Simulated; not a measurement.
Coherent X-ray form factor from a spherical all-electron density. Calculated with a radial shooting solver on a logarithmic mesh with Libxc functionals: Dirac Kohn-Sham, LDA (Slater exchange, Perdew-Zunger correlation), spin-unpolarised, spherical densities, finite nucleus; Fermi nuclear charge, rms radius of each element as measured or else 0.836 A^(1/3) + 0.57 fm.

sin(theta)/lambda (1/angstrom),f0 (electrons)
0.05,87.055
0.1,84.431
0.15,80.652
0.2,76.333
0.25,71.971
0.3,67.862
0.4,60.728
0.5,54.807
0.6,49.705
0.8,41.330
1,34.933
1.25,28.767
1.5,23.907
2,17.446

The species is in the configuration that NIST lists as its ground one. Which atom or ion scatters so?

Answer. The protactinium ion Pa3+, [Rn] 5f2. Extrapolating in s^2 from the first two rows gives f0(0) = 87.9, near the electron count 88; among species with that count, the fall with angle is slower the higher Z, and the table is that of Z = 91; from so few rows the species is fixed only to a neighbour or two.

Time and hardware: the run behind this took 0.18 s on one thread (processor not recorded).
